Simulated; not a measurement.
Results of a calculation; reference values are marked as such.
Lu IV, 68 electrons, occupied as [Xe] 4f14. Level of theory: Dirac Kohn-Sham, PBE, spin-unpolarised, spherical densities, finite nucleus; Fermi nuclear charge, rms radius 5.37 fm (a radial shooting solver on a logarithmic mesh with Libxc functionals).

Normalised radial functions P(r) = r R(r) (large component), r in bohr:

| r | 4d3/2 | 5p1/2 |
|---|---|---|
| 0.0007087 | 0.0000 | 0.0033 |
| 0.001074 | 0.0000 | 0.0052 |
| 0.001628 | 0.0001 | 0.0082 |
| 0.002488 | 0.0003 | 0.0137 |
| 0.003772 | 0.0008 | 0.0230 |
| 0.005718 | 0.0022 | 0.0394 |
| 0.008668 | 0.0062 | 0.0674 |
| 0.01314 | 0.0175 | 0.1120 |
| 0.02008 | 0.0490 | 0.1744 |
| 0.03044 | 0.1265 | 0.2320 |
| 0.04614 | 0.2936 | 0.2260 |
| 0.06994 | 0.5742 | 0.0697 |
| 0.106 | 0.8465 | -0.2194 |
| 0.1607 | 0.7148 | -0.3319 |
| 0.2456 | -0.1983 | 0.0826 |
| 0.3723 | -1.2882 | 0.5144 |
| 0.5643 | -1.4142 | 0.0663 |
| 0.8554 | -0.7047 | -0.7984 |
| 1.297 | -0.1609 | -0.9692 |
| 1.982 | -0.0129 | -0.4815 |
| 3.004 | -0.0003 | -0.1018 |
| 4.553 | 0.0000 | -0.0066 |

4d3/2: eigenvalue -224.01 eV, 1 radial node at r = 0.229 bohr, <r> = 0.541 bohr, 90 % of the charge inside 0.814 bohr. 5p1/2: eigenvalue -62.992 eV, 3 radial nodes at r = 0.0780, 0.232, 0.582 bohr, <r> = 1.30 bohr, 90 % of the charge inside 1.90 bohr.

Run time: the run behind this needed 0.19 s of wall time on one thread (processor not recorded).
